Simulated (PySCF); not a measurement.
Geometry (Å), X unknown:
```
atom      x      y      z
  X1  -0.02  -0.01  -2.27
  P2  -0.03   0.03   0.04
  C3  -0.64   1.59   0.79
  C4  -1.07  -1.25   0.84
  C5   1.60  -0.21   0.83
  H6  -0.63   1.54   1.89
  H7  -1.66   1.78   0.44
  H8   0.00   2.42   0.45
  H9  -2.11  -1.12   0.52
 H10  -0.73  -2.24   0.52
 H11  -1.02  -1.18   1.94
 H12   2.02  -1.18   0.52
 H13   2.28   0.58   0.49
 H14   1.53  -0.18   1.93
 O15  -0.05   0.04  -4.26
 H16   0.51  -0.65  -4.61
```

Total charge 0, multiplicity 1, PBE0-D3(BJ)/def2-SVP geometry.

GIAO shieldings of the other atoms, PBE0, x2c-TZVPall-2c with free s on X and pcSseg-1 elsewhere, two-component X2C with screened spin–orbit coupling, gas phase (PySCF).

```csv
atoms,spin-free (ppm),with spin–orbit (ppm)
P2,380.4,393.3
O15,319.8,316.4
C3/C4/C5,166.4,167.3
H6/H7/H8/H9/H10/H11/H12/H13/H14,30.04,30.02
H16,30.88,30.98
```

The difference holds spin–orbit coupling and the nuclei's own spin-dependent field terms, which count from fluorine on.

What is X, and roughly what is its own shielding with spin–orbit coupling?

Results:

X is silver (Ag); σ = 3899 ppm at X1. The compound is Ag(PMe3)(OH) (C[P](C)(C)->[Ag][OH], C3H10AgOP).

Time and hardware: of two timed runs behind this (inputs of 16 atoms), the shorter took 84 s of wall time and the longer 6.2 min, on one thread of Arm Neoverse V1. The hosts were shared, so the times are rough.
